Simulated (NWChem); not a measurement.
|  | SMILES | formula | geometry optimised at |
|---|---|---|---|
| A | C[Te]Cl | CH3ClTe | PBE0/def2-SVP |
| B | [Se](C)Cl | CH3ClSe | PBE0/def2-SVP |
| C | [CH3][Zn][Cl] | CH3ClZn | PBE0/def2-SVP |
| D | [CH3][Cd][Cl] | CH3CdCl | PBE0/def2-SVP |

Rank by lowest singlet excitation energy, lowest first, as NWChem gives it at B3LYP/def2-SVPD, TDA; def2 core potentials past Kr.

A (2.27 eV), B (2.77 eV), D (5.85 eV), C (6.47 eV)
